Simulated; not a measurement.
Species: Ra27+. Configuration: [Kr] 4d10 4f14 5s1 (the NIST ground configuration).

Method: scalar-relativistic Kohn-Sham, LDA (Slater exchange, VWN5 correlation), spin-polarised, spherical densities, finite nucleus; open shells are filled with parallel spins first (spin-orbit coupling, left out, can overturn this in heavy ions); Fermi nuclear charge, rms radius 5.7211 fm; computed with a radial shooting solver on a logarithmic mesh with Libxc functionals.

Energy parts (eV):
| part | energy |
|---|---|
| total | -670391.31 |
| kinetic | 775029.42 |
| electron-nucleus | -1640889.73 |
| Hartree | 206237.79 |
| exchange-correlation | -10768.80 |

Orbitals (lengths in bohr, moments of r in powers of bohr; r(max) is where P^2 peaks):
1s up: occ. 1; eigenvalue (eV) -104789.8; r(max) 0.008793; <r> 0.01457; <r^4> 2.480e-07
1s down: occ. 1; eigenvalue (eV) -104789.4; r(max) 0.008793; <r> 0.01457; <r^4> 2.480e-07
2s up: occ. 1; eigenvalue (eV) -19858.94; r(max) 0.05169; <r> 0.06122; <r^4> 0.00003463
2s down: occ. 1; eigenvalue (eV) -19858.68; r(max) 0.05169; <r> 0.06122; <r^4> 0.00003463
2p up: occ. 3; eigenvalue (eV) -16865.96; r(max) 0.04363; <r> 0.05638; <r^4> 0.00003019
2p down: occ. 3; eigenvalue (eV) -16865.72; r(max) 0.04363; <r> 0.05638; <r^4> 0.00003019
3s up: occ. 1; eigenvalue (eV) -5457.766; r(max) 0.1459; <r> 0.1578; <r^4> 0.001223
3s down: occ. 1; eigenvalue (eV) -5457.519; r(max) 0.1459; <r> 0.1578; <r^4> 0.001223
3p up: occ. 3; eigenvalue (eV) -4615.861; r(max) 0.1475; <r> 0.1609; <r^4> 0.001411
3p down: occ. 3; eigenvalue (eV) -4615.614; r(max) 0.1475; <r> 0.1609; <r^4> 0.001411
3d up: occ. 5; eigenvalue (eV) -3833.887; r(max) 0.1202; <r> 0.1460; <r^4> 0.001081
3d down: occ. 5; eigenvalue (eV) -3833.647; r(max) 0.1202; <r> 0.1460; <r^4> 0.001081
4s up: occ. 1; eigenvalue (eV) -1855.411; r(max) 0.3248; <r> 0.3416; <r^4> 0.02466
4s down: occ. 1; eigenvalue (eV) -1854.965; r(max) 0.3248; <r> 0.3415; <r^4> 0.02462
4p up: occ. 3; eigenvalue (eV) -1576.893; r(max) 0.3445; <r> 0.3647; <r^4> 0.03296
4p down: occ. 3; eigenvalue (eV) -1576.356; r(max) 0.3445; <r> 0.3645; <r^4> 0.03288
4d up: occ. 5; eigenvalue (eV) -1279.616; r(max) 0.3471; <r> 0.3768; <r^4> 0.04037
4d down: occ. 5; eigenvalue (eV) -1278.969; r(max) 0.3470; <r> 0.3765; <r^4> 0.04020
4f up: occ. 7; eigenvalue (eV) -958.9774; r(max) 0.3019; <r> 0.3709; <r^4> 0.04385
4f down: occ. 7; eigenvalue (eV) -958.2719; r(max) 0.3018; <r> 0.3703; <r^4> 0.04350
5s up: occ. 1; eigenvalue (eV) -868.8977; r(max) 0.6538; <r> 0.6647; <r^4> 0.3268
5s down: occ. 0; eigenvalue (eV) -865.8055; r(max) 0.6530; <r> 0.6640; <r^4> 0.3260
5p up: occ. 0; eigenvalue (eV) -768.1189; r(max) 0.7067; <r> 0.7161; <r^4> 0.4449
5p down: occ. 0; eigenvalue (eV) -764.8471; r(max) 0.7059; <r> 0.7158; <r^4> 0.4449
6s up: occ. 0; eigenvalue (eV) -510.0058; r(max) 1.137; <r> 1.100; <r^4> 2.391
6s down: occ. 0; eigenvalue (eV) -508.2625; r(max) 1.139; <r> 1.103; <r^4> 2.415

The highest occupied level is 5s up at -868.90 eV. The spin density at the nucleus is 5765 e/bohr^3 (1s 17, 2s 4, 3s 1, 4s -6, 5s 5749). Summed over all electrons, <r^2> = 6.040 bohr^2, which gives a Langevin (diamagnetic) susceptibility term of -4.78 x 10^-6 cm^3/mol. Spin moment in Bohr magnetons: 1. For comparison, the ionisation energy in NIST's Atomic Spectra Database is 900 eV (theoretical). In exact Kohn-Sham theory the highest level is minus the ionisation energy, but local and semilocal functionals leave it too shallow, through self-interaction and a potential that decays too fast; potentials with the right tail come closer.

Time and hardware: the calculation behind this took 0.24 s on one thread (processor not recorded).
